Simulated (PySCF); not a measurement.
## A survey of 29Si NMR shifts

[PySCF 2.14.0 with density-fitted response routines: structure optimised with GFN2-xTB; shielding tensors at PBE0/pcSseg-1 (GIAO); relativity neglected; single conformer; one averaged value for each set of equivalent atoms; in vacuum]

Shieldings were converted by a linear fit to measured shifts: 29Si (scatter 8.9 ppm rms, 25.8 ppm with the 6 outliers that the fit left out vs TMS, solution or neat liquid). A few per cent of atoms miss by over 2 rms, more outside the fitted compound classes.

Problem. Give the 29Si shifts of `CC(C)S[Si@H](O)C#C[SiH3]`, `C[Si@H]([SiH3])O[SiH2]Cl`, `C=N[Si@@H]1CCN[Si@H]1SC`, `C=C[SiH2]S[C@@](C)([SiH3])C=O`, `C#CC1=C[C@@H](C)[Si@H](O)C1`, `[SiH3]O[C@@H]1C[C@@]12C[C@H]2S[SiH3]`, `CO[Si@@H]1C[C@@H](C#N)[SiH2]N1`, `O=C(CC[SiH3])O[SiH3]`.

Solution. 
| compound | environment | δ (ppm) |
| --- | --- | --- |
| [CH3:1][CH:2]([CH3:3])[S:4][Si@H:5]([OH:6])[C:7]#[C:8][SiH3:9] | Si5: silicon bonded to C, O, S, H | -32.7 |
| [CH3:1][CH:2]([CH3:3])[S:4][Si@H:5]([OH:6])[C:7]#[C:8][SiH3:9] | Si9: silicon bonded to C, 3 H | -88.6 |
| [CH3:1][Si@H:2]([SiH3:3])[O:4][SiH2:5][Cl:6] | Si2: silicon bonded to C, O, Si, H | -8.6 |
| [CH3:1][Si@H:2]([SiH3:3])[O:4][SiH2:5][Cl:6] | Si5: silicon bonded to Cl, O, 2 H | -30.0 |
| [CH3:1][Si@H:2]([SiH3:3])[O:4][SiH2:5][Cl:6] | Si3: silicon bonded to Si, 3 H | -103.4 |
| [CH2:1]=[N:2][Si@@H:3]1[CH2:4][CH2:5][NH:6][Si@H:7]1[S:8][CH3:9] | Si7: silicon bonded to N, S, Si, H, in a 5-membered ring | -10.5 |
| [CH2:1]=[N:2][Si@@H:3]1[CH2:4][CH2:5][NH:6][Si@H:7]1[S:8][CH3:9] | Si3: silicon bonded to C, N, Si, H, in a 5-membered ring | -30.5 |
| [CH2:1]=[CH:2][SiH2:3][S:4][C@@:5]([CH3:6])([SiH3:7])[CH:8]=[O:9] | Si3: silicon bonded to C, S, 2 H | -35.7 |
| [CH2:1]=[CH:2][SiH2:3][S:4][C@@:5]([CH3:6])([SiH3:7])[CH:8]=[O:9] | Si7: silicon bonded to C, 3 H | -50.4 |
| C#CC1=C[C@@H](C)[Si@H](O)C1 | silicon bonded to 2 C, O, H, in a 5-membered ring | 8.5 |
| [SiH3:1][O:2][C@@H:3]1[CH2:4][C@@:5]12[CH2:6][C@H:7]2[S:8][SiH3:9] | Si1: silicon bonded to O, 3 H | -34.8 |
| [SiH3:1][O:2][C@@H:3]1[CH2:4][C@@:5]12[CH2:6][C@H:7]2[S:8][SiH3:9] | Si9: silicon bonded to S, 3 H | -50.5 |
| [CH3:1][O:2][Si@@H:3]1[CH2:4][C@@H:5]([C:6]#[N:7])[SiH2:8][NH:9]1 | Si3: silicon bonded to C, N, O, H, in a 5-membered ring | -17.4 |
| [CH3:1][O:2][Si@@H:3]1[CH2:4][C@@H:5]([C:6]#[N:7])[SiH2:8][NH:9]1 | Si8: silicon bonded to C, N, 2 H, in a 5-membered ring | -23.0 |
| [O:1]=[C:2]([CH2:3][CH2:4][SiH3:5])[O:6][SiH3:7] | Si7: silicon bonded to O, 3 H | -39.0 |
| [O:1]=[C:2]([CH2:3][CH2:4][SiH3:5])[O:6][SiH3:7] | Si5: silicon bonded to C, 3 H | -68.1 |

Timing: 8 timed runs behind this (PBE0/pcSseg-1 NMR shielding; inputs of 15 to 21 atoms) needed 31 s to 3 min of wall time each (median 83 s), on one thread of various AMD EPYC, Arm Neoverse and Intel Xeon processors (where recorded). Some hosts were shared, so the times are rough.
